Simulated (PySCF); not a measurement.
Metal–ligand bonds in Cd(NH2)1–Y. All species are isolated molecules in the gas phase. One relaxed conformer stands for each flexible species; it need not be the lowest. Multiplicities are imposed; where one is given, others were not computed. Strings in code marks are SMILES.

The numbers are results of PBE-D3(BJ)/def2-TZVP // PBE-D3(BJ)/def2-SVP run with PySCF, not measurements. All candidates: neutral, multiplicity 1. 

```yaml
HOMO–LUMO gap: 3.91 eV
LUMO: -2.35 eV
HOMO: -6.26 eV
```

Task: Which member has these values?
A. [Cd(NH2)(SH)]
B. [Cd(NH2)2]
C. [Cd(NH2)(OCH3)]
D. [Cd(NH2)(F)]

Result: D, [Cd(NH2)(F)]. The others give [Cd(NH2)2]: 3.91 eV, -1.50 eV, -5.41 eV; [Cd(NH2)(OCH3)]: 3.56 eV, -1.95 eV, -5.51 eV; [Cd(NH2)(SH)]: 3.92 eV, -1.91 eV, -5.83 eV
